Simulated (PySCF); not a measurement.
C3H10GeSe (SMILES [CH3][Ge]([CH3])([CH3])[SeH]), singlet, geometry from GFN2-xTB; CASSCF(6,7)/STO-3G in PySCF.

A correct input:

The PySCF input:
```python
from pyscf import gto, scf, mcscf
import numpy

mol = gto.M(
    atom='''
C    -0.54787641    1.53623469   -1.63284809
Ge   -0.57818788   -0.03746032   -0.40917151
C    -0.46277405   -1.74943109   -1.40980308
C    -2.17652016    0.01073022    0.78155249
Se    1.38050090    0.05063400    0.95880341
H    -1.39482097    1.49101691   -2.30984007
H    -0.60401289    2.46521772   -1.07232941
H     0.36533935    1.54424570   -2.22049247
H    -0.42441294   -2.59072843   -0.72337462
H    -1.32952397   -1.86847410   -2.05338911
H     0.43123916   -1.77138561   -2.02670381
H    -3.08057695   -0.07381709    0.18714040
H    -2.21675399    0.94165639    1.34004895
H    -2.14867968   -0.81271702    1.48901819
H     1.09020836    1.36695693    1.45068603
''',
    basis='sto-3g',
    verbose=3,
)

mf = scf.RHF(mol)
mf.kernel()
mc = mcscf.CASSCF(mf, 7, 6)
mc.fix_spin_(ss=0.0)
mc.kernel()
occ = numpy.linalg.eigvalsh(mc.fcisolver.make_rdm1(mc.ci, mc.ncas, mc.nelecas))[::-1]
ss = mc.fcisolver.spin_square(mc.ci, mc.ncas, mc.nelecas)[0]
print('natural occupations', occ.round(4), ' <S^2>', round(ss, 4))
```

It converges to -4543.48248 Eh.

Edit:
```diff
 mf.kernel()
-mc = mcscf.CASSCF(mf, 7, 6)
+mc = mcscf.CASSCF(mf, 6, 7)
 mc.fix_spin_(ss=0.0)
```

### Question
What does the program do after this edit?

### Answer
The numbers of orbitals and electrons are swapped; PySCF takes orbitals first. The run stops with an error: `AssertionError`.

Edit:
```diff
 mc.fix_spin_(ss=0.0)
+mc.max_cycle_macro = 1
 mc.kernel()
```

### Question
Predict the outcome of the edited job.

### Answer
max_cycle_macro is too small. The run doesn't converge: `natural occupations [1.9981e+00 1.9840e+00 1.9790e+00 2.0100e-02 1.6500e-02 1.6000e-03`.

Edit:
```diff
 mf.kernel()
-mc = mcscf.CASSCF(mf, 7, 6)
+mc = mcscf.CASSCF(mf, 7, 7)
 mc.fix_spin_(ss=0.0)
```

### Question
What happens when this is run?

### Answer
The active electrons leave an odd number for the core. The run stops with an error: `AssertionError`.
